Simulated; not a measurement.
C2H8ClNSi (`C[Si](C)(N)Cl`), 13 atoms. The species carries charge 0 and has multiplicity 1. All runs use 4 threads of an Arm Neoverse V1 on a shared host. Correlated methods freeze the cores.

Problem. How many basis functions does each run have, and how long does it take? RHF-CCSD(T)/def2-TZVPP energy; RHF-MP2/def2-QZVPP energy; direct RPA on PBE orbitals/def2-TZVPP energy; RKS ωB97M-V/def2-SVP energy; RKS PBE0-D4/def2-TZVP relaxation (6 steps); RKS PBE0-D4/def2-SVP energy; RKS PBE-QIDH (frozen core)/def2-TZVPP energy; RKS PBE0-D4/def2-QZVPP energy; RKS revPBE-D4/def2-TZVPP energy; RKS ωB97X-V/def2-TZVPP energy; RKS BHLYP-D4/def2-TZVPP energy; RKS PBE0-D4/def2-TZVP frequencies. (Best estimate.)

Solution. The program gave: Other jobs shared the machine, so times are rough.

| level | job | functions | wall time | peak host memory (GiB) |
| --- | --- | --- | --- | --- |
| RKS PBE0-D4/def2-SVP | energy | 118 | 1.4 s | 0.55 |
| RKS revPBE-D4/def2-TZVPP | energy | 289 | 2.9 s | 0.43 |
| RKS BHLYP-D4/def2-TZVPP | energy | 289 | 4.7 s | 0.88 |
| RKS ωB97M-V/def2-SVP | energy | 118 | 5.5 s | 0.55 |
| direct RPA on PBE orbitals/def2-TZVPP | energy | 289 | 8 s | 0.77 |
| RKS PBE-QIDH (frozen core)/def2-TZVPP | energy | 289 | 8 s | 0.84 |
| RKS ωB97X-V/def2-TZVPP | energy | 289 | 11 s | 1 |
| RKS PBE0-D4/def2-QZVPP | energy | 551 | 17 s | 2.4 |
| RKS PBE0-D4/def2-TZVP | relaxation (6 steps) | 215 | 30 s | 0.62 |
| RHF-MP2/def2-QZVPP | energy | 551 | 38 s | 4.1 |
| RKS PBE0-D4/def2-TZVP | frequencies | 215 | 4.1 min | 0.63 |
| RHF-CCSD(T)/def2-TZVPP | energy | 289 | 5.5 min | 8.7 |
